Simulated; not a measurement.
All-electron atom: neutral radium in [Rn] 7s2.

Calculated with a radial shooting solver on a logarithmic mesh with Libxc functionals: scalar-relativistic Kohn-Sham, PBE, spin-unpolarised, spherical densities, point nucleus.

Energy parts (hartree):
total: -24974.3111
kinetic: 28897.3435
electron-nucleus: -62837.5198
Hartree: 9402.1275
exchange-correlation: -436.2623

Orbitals (lengths in bohr, moments of r in powers of bohr; <r^-3> diverges for s and p1/2; r(max) is where P^2 peaks; r(90%) holds 90 % of the orbital's charge):
orbital  occ.  eigenvalue (hartree)       <r^4>  <r^-3>    r(max)  r(90%)
1s          2             -3830.901   2.466e-07       -  0.008771  0.0268
2s          2             -704.0226  0.00003452       -   0.05161  0.0954
2p          6             -592.8856  0.00003024   39440   0.04364  0.0922
3s          2             -174.6354    0.001224       -    0.1458   0.232
3p          6             -143.4297    0.001420    9402    0.1476   0.241
3d         10             -114.5741    0.001092    1084    0.1204   0.226
4s          2             -42.84611     0.02546       -    0.3258   0.492
4p          6             -32.64098     0.03485    2409    0.3463   0.533
4d         10             -21.76686     0.04481   250.5    0.3502   0.569
4f         14             -10.01427     0.05760   54.32    0.3080   0.605
5s          2              -8.90999      0.5044       -    0.6885    1.03
5p          6              -5.86591      0.8444   526.8    0.7653    1.18
5d         10              -2.54313       1.976   42.29    0.8811    1.46
6s          2              -1.28497       14.28       -     1.518    2.39
6p          6              -0.60928       37.77   74.51     1.834    3.05
7s          2              -0.12060       995.4       -     4.084    6.93
6d          0              -0.04821        1048   1.793     3.028    6.96
7p          0              -0.03707        4862   4.913     5.740    10.3

The highest occupied level is 7s at -3.282 eV. Summed over all electrons, <r^2> = 109.8 bohr^2, which gives a Langevin (diamagnetic) susceptibility term of -86.9 x 10^-6 cm^3/mol. The density falls to 0.001 e/bohr^3 at r = 5.51 bohr.

Cost: the calculation behind this took 0.18 s on one thread (processor not recorded).
